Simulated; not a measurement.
Question: All-electron atom: Mt I in [Hg] 5f14 6p4 6d9 7s2 (a chosen configuration; the ground configuration is not known). Calculated with a radial shooting solver on a logarithmic mesh with Libxc functionals: scalar-relativistic Kohn-Sham, r2SCAN, spin-polarised, spherical densities, finite nucleus; open shells are filled with parallel spins first (spin-orbit coupling, left out, can overturn this in heavy ions); meta-GGA in the generalised Kohn-Sham scheme; Fermi nuclear charge, rms radius 6.02 fm (estimated from 0.836 A^(1/3) + 0.57 fm). Some entries of the table are withheld. Estimate them.

| orbital | occ. | eigenvalue (eV) | r(max) (bohr) |
|---|---|---|---|
| 1s up | 1 | -178656.7 | 0.005667 |
| 1s down | 1 | -178656.5 | 0.005667 |
| 2s up | 1 | -35929.25 | 0.03617 |
| 2s down | 1 | -35929.11 | 0.03617 |
| 2p up | 3 | -27516.11 | 0.03305 |
| 2p down | 3 | -27515.91 | 0.03305 |
| 3s up | 1 | -9573.661 | 0.1042 |
| 3s down | 1 | -9573.573 | 0.1042 |
| 3p up | 3 | -7314.326 | 0.1118 |
| 3p down | 3 | -7314.234 | 0.1118 |
| 3d up | 5 | -5856.799 | 0.09258 |
| 3d down | 5 | -5856.663 | 0.09258 |
| 4s up | 1 | -2700.020 | 0.2311 |
| 4s down | 1 | -2699.794 | 0.2311 |
| 4p up | 3 | -1966.622 | 0.2561 |
| 4p down | 3 | -1966.430 | 0.2561 |
| 4d up | 5 | -1409.066 | 0.2588 |
| 4d down | 5 | -1408.838 | 0.2588 |
| 4f up | 7 | -880.2475 | 0.2192 |
| 4f down | 7 | -880.0197 | 0.2192 |
| 5s up | 1 | -681.2984 | 0.4636 |
| 5s down | 1 | -680.6340 | 0.4637 |
| 5p up | 3 | -441.2623 | 0.5269 |
| 5p down | 3 | -440.7702 | 0.5271 |
| 5d up | 5 | -240.8484 | 0.5806 |
| 5d down | 5 | -240.3291 | 0.5807 |
| 6s up | 1 | -119.0152 | 0.9334 |
| 6s down | 1 | -116.1162 | 0.9292 |
| 6p up | 3 | -56.4484 | 1.129 |
| 5f up | 7 | -56.1927 | (1) |
| 5f down | 7 | -55.1705 | (2) |
| 6p down | 1 | -52.9198 | 1.127 |
| 7s up | 1 | -9.1161 | (3) |
| 7s down | 1 | -8.6950 | (4) |
| 6d up | 5 | -8.5034 | 1.484 |
| 6d down | 4 | -6.4566 | 1.515 |

Answer: 
(1) 5f up r(max) (bohr): 0.6528
(2) 5f down r(max) (bohr): 0.6518
(3) 7s up r(max) (bohr): 2.203
(4) 7s down r(max) (bohr): 2.240

The run behind this took 0.37 s on one thread (processor not recorded).
